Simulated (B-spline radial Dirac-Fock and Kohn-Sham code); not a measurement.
# Form factor and incoherent scattering function of Tc²²⁺

System: technetium as Tc²²⁺, configuration [Ar] 3d3.

Input of the calculation (task.json; shells as n, l, electrons):

```json
{"items": [{
  "Z": 43,
  "q": 22,
  "cfg": [[1, 0, 2], [2, 0, 2], [2, 1, 6], [3, 0, 2], [3, 1, 6], [3, 2, 3]],
  "A": 97,
  "rrms": 4.4112,
  "do": ["scatter"],
  "s": [0.0, 0.08, 0.09, 0.11, 0.14, 0.17, 0.2, 0.24, 0.29, 0.35, 0.43, 0.52, 0.62, 0.75, 0.91, 1.1, 1.33, 1.6, 1.93, 2.34, 2.82, 3.41, 4.11],
  "pz": [0, 0.1, 0.2, 0.3, 0.4, 0.5, 0.6, 0.8, 1.0, 1.2, 1.4, 1.6, 1.8, 2.0, 2.5, 3.0, 4.0, 5.0, 7.0, 10.0, 15.0, 20.0, 30.0, 40.0, 60.0, 100.0],
  "hv_scatter": [2000, 8047.8, 17479.3, 20000, 30000, 50000, 200000, 500000]
}]}
```

Launch: `python xray_run.py task.json out`

Calculated with a radial atomic solver, using configuration-average Dirac-Fock orbitals. f₀ is the Fourier transform of the spherical electron density, S the Waller-Hartree incoherent function, and s = sin θ/λ. The electron scattering factor follows from the Mott-Bethe formula f_e = 0.023934 Å⁻¹·(Z − f₀)/s².

```
s (Å⁻¹)      f₀       S  f_e (Å)
      0  21.000   0.000        –
   0.08  20.910   0.089   82.610
   0.09  20.886   0.112   65.343
   0.11  20.830   0.167   43.853
   0.14  20.726   0.269   27.200
   0.17  20.597   0.394   18.553
    0.2  20.446   0.540   13.495
   0.24  20.209   0.769    9.470
   0.29  19.860   1.102    6.585
   0.35  19.371   1.563    4.617
   0.43  18.616   2.264    3.156
   0.52  17.655   3.135    2.243
   0.62  16.493   4.159    1.650
   0.75  14.920   5.504    1.195
   0.91  13.023   7.080    0.866
    1.1  11.005   8.745    0.633
   1.33   9.059  10.419    0.459
    1.6   7.474  11.965    0.332
   1.93   6.288  13.403    0.236
   2.34   5.381  14.760    0.164
   2.82   4.540  15.998    0.116
   3.41   3.578  17.162    0.081
   4.11   2.637  18.129    0.057
```

f₀ starts at the number of electrons, 21, and has fallen to half at s ≈ 1.16 Å⁻¹. The sum of ⟨r²⟩ over the electrons is 1.918 bohr². For an ion f_e diverges as s goes to zero, because of the net charge.
